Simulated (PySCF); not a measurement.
**Relatives of 2-propanethiol: ionisation energy (adiabatic, 0 K with zero-point energy, eV)**

Computed at ωB97X-D3(BJ)/ma-def2-TZVP // PBE0-D3(BJ)/def2-SVP with PySCF (density fitting, grid level 2). Zero-point energies come from unscaled PBE0-D3(BJ)/def2-SVP harmonic frequencies.

Starting point: 2-propanethiol, `CC(C)S` (C3H8S), 9.11.

```
                       molecule  value  change
               CC(C)C=O (C4H8O)   9.63    0.52
               CC(C)Br (C3H7Br)  10.18    1.07
                 CC(C)C (C4H10)  10.40    1.29
2-fluoropropane, CC(C)F (C3H7F)  10.95    1.84
               CC(C)C#N (C4H7N)  11.30    2.18
```

Gas phase, one low conformer a species, no spin-orbit coupling; the best conformer of a species may have been missed, which can turn small differences round.

Notes. isobutane: C1 and C4 are equivalent in the parent, but the relaxed radical cation is symmetry-broken (C3v to C1), as a Jahn-Teller-type distortion or an artefact of the method; its spin populations, distances and adiabatic value belong to that structure; 2-fluoropropane: C1 and C3 are equivalent in the parent, but the relaxed radical cation is symmetry-broken (Cs to C1), which is often an artefact of the method; its spin populations, distances and adiabatic value belong to that structure.

**Question.** How does the value change on going from the starting point to `CC(C)N` (C3H9N)?

**Answer.** It falls by 0.44 to 8.67.

Differences come from unrounded values, so a last digit can differ from that of the printed terms.

Time and hardware: 7 timed runs behind this (inputs of 11 to 14 atoms) took 7.2 to 24 min of wall time each (median 11 min), on one thread of various Arm Neoverse and Intel Xeon processors. The hosts were shared with other jobs.
